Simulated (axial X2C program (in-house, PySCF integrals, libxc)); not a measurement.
# Potential curves of McCl, spin-free

Calculated with an in-house relativistic program for diatomic molecules. Spin-free means the one-electron spin-free X2C Hamiltonian. Basis: Mc dyall-cv3z [14s16p11d8f1g], Cl dyall-av3z [9s8p3d2f] (cores contracted in-house); Gaussian nuclei, density fitting, unrestricted open shells. Masses: Mc 290 u (mass number), Cl 34.969 u.

State: M_S = 1, Λ = 0 (beyond evenly filled blocks: π+α, π-α). Energies in eV from the fragments at the same level (Mc + Cl). Fits are polynomials in 1 − R0/R over 0.85 to 1.23 times the lowest point R0.

```json
{"R (Å)": "2.3291", "TPSSh": "-2.7313", "PBE0": "-2.6736"}
{"R (Å)": "2.4012", "TPSSh": "-2.9682", "PBE0": "-2.8966"}
{"R (Å)": "2.5116", "TPSSh": "-3.1338", "PBE0": "-3.0436"}
{"R (Å)": "2.5944", "TPSSh": "-3.1458", "PBE0": "-3.0435"}
{"R (Å)": "2.6772", "TPSSh": "-3.0911", "PBE0": "-2.9781"}
{"R (Å)": "2.7600", "TPSSh": "-2.9894", "PBE0": "-2.8670"}
{"R (Å)": "2.8566", "TPSSh": "-2.8314", "PBE0": "-2.6995"}
{"R (Å)": "2.9532", "TPSSh": "-2.6473", "PBE0": "-2.5071"}
{"R (Å)": "3.0774", "TPSSh": "-2.3926", "PBE0": "-2.2431"}
{"R (Å)": "3.2292", "TPSSh": "-2.0771", "PBE0": "-1.9186"}
{"R (Å)": "3.4500", "TPSSh": "-1.6504", "PBE0": "-1.4847"}
```

The state is one determinant whose occupation by symmetry is held fixed; it was picked as the lowest of a PBE0 search that is not exhaustive. Dissociation energies refer to the lowest single-determinant-based atoms at the same level and basis. Other states lie close and PBE0, whose exact exchange favours high spin, may order them wrongly; the determinant shown need not be the ground state. The nearest other spin-free determinant of the search, M_S = 0, Λ = 2, lies 0.75 eV up at the distance of the search. Spin–orbit coupling changes these values markedly for this molecule (Re by over 0.02 Å or De by over 0.25 eV), so the spin-free numbers are a model. Spin-free De lacks the spin–orbit lowering of the heavy p-block atom, a tenth of an eV or more for 4p and 5p, up to an eV for 6p and one to two eV for 7p atoms, less what an open-shell molecule gains itself.

Question: What are Re, ωe and De at the TPSSh level?

Answer: At TPSSh, spin-free: Re = 2.565 Å, ωe ≈ 308 cm⁻¹, De = 3.15 eV to Mc + Cl; Be follows as 0.0821 cm⁻¹.

Question: Fit the PBE0 curve near its minimum: give the equilibrium distance, the harmonic wavenumber and the well depth.

Answer: At PBE0, spin-free: Re = 2.552 Å, ωe ≈ 313 cm⁻¹, De = 3.05 eV to Mc + Cl; Be follows as 0.083 cm⁻¹.

Run times: of two timed runs behind this (inputs of 2 atoms), the shorter needed 12 s of wall time and the longer 18 s, on one thread of Intel Xeon at 2.3 GHz. The hosts were shared with other jobs.
